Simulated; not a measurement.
Results of a calculation; reference values are marked as such.
Question: Neutral einsteinium is in [Rn] 5f(5/2: 6, 7/2: 5) 7s2. Level of theory: Dirac Kohn-Sham, BLYP, spin-unpolarised, spherical densities, finite nucleus; Fermi nuclear charge, rms radius of each element as measured or else 0.836 A^(1/3) + 0.57 fm (a radial shooting solver on a logarithmic mesh with Libxc functionals). Sub-shells are occupied by j as written (lower j first in brackets). One electron is removed from 7s1/2, 5f5/2, 5f7/2, 6p3/2 in turn, with full relaxation. Which removal costs least, and what does each cost?

Answer: 7s1/2 6.656 eV; 5f7/2 9.170 eV; 5f5/2 11.055 eV; 6p3/2 26.169 eV. The 7s1/2 electron leaves first.

Run times: 5 timed runs behind this took 0.2 to 3.2 s of wall time each (median 0.21 s), on one thread (processor not recorded).
